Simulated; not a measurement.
All-electron atom: Ce4+ in [Xe].

Method: scalar-relativistic Kohn-Sham, PBE, spin-polarised, spherical densities, point nucleus; computed with a radial shooting solver on a logarithmic mesh with Libxc functionals.

Energy parts (hartree):
| part | energy |
|---|---|
| total | -8857.7336 |
| kinetic | 9389.2129 |
| electron-nucleus | -21369.9834 |
| Hartree | 3330.8036 |
| exchange-correlation | -207.7667 |

Orbitals (lengths in bohr, moments of r in powers of bohr; <r^-3> diverges for s and p1/2):
[
 {"orbital": "1s", "occ.": "2", "eigenvalue (hartree)": "-1481.552", "<r^4>": "1.775e-06", "<r^-3>": "-"},
 {"orbital": "2s", "occ.": "2", "eigenvalue (hartree)": "-238.6037", "<r^4>": "0.0002931", "<r^-3>": "-"},
 {"orbital": "2p", "occ.": "6", "eigenvalue (hartree)": "-213.8517", "<r^4>": "0.0002146", "<r^-3>": "7971"},
 {"orbital": "3s", "occ.": "2", "eigenvalue (hartree)": "-52.71179", "<r^4>": "0.01191", "<r^-3>": "-"},
 {"orbital": "3p", "occ.": "6", "eigenvalue (hartree)": "-44.84144", "<r^4>": "0.01244", "<r^-3>": "1595"},
 {"orbital": "3d", "occ.": "10", "eigenvalue (hartree)": "-33.66386", "<r^4>": "0.01034", "<r^-3>": "218.5"},
 {"orbital": "4s", "occ.": "2", "eigenvalue (hartree)": "-11.96516", "<r^4>": "0.3002", "<r^-3>": "-"},
 {"orbital": "4p", "occ.": "6", "eigenvalue (hartree)": "-9.38582", "<r^4>": "0.3910", "<r^-3>": "347.4"},
 {"orbital": "4d", "occ.": "10", "eigenvalue (hartree)": "-5.67009", "<r^4>": "0.6356", "<r^-3>": "39.50"},
 {"orbital": "5s", "occ.": "2", "eigenvalue (hartree)": "-2.89864", "<r^4>": "8.099", "<r^-3>": "-"},
 {"orbital": "5p", "occ.": "6", "eigenvalue (hartree)": "-2.20733", "<r^4>": "13.32", "<r^-3>": "58.97"}
]

The highest occupied level is 5p at -60.065 eV. For comparison, the ionisation energy in NIST's Atomic Spectra Database is 65.6 eV (semi-empirical). In exact Kohn-Sham theory the highest level is minus the ionisation energy, but local and semilocal functionals leave it too shallow, through self-interaction and a potential that decays too fast; potentials with the right tail come closer. Summed over all electrons, <r^2> = 34.73 bohr^2, which gives a Langevin (diamagnetic) susceptibility term of -27.5 x 10^-6 cm^3/mol.

The calculation behind this took 0.3 s (wall time) on one thread of Arm Neoverse N1. The host was shared, so the time is rough.
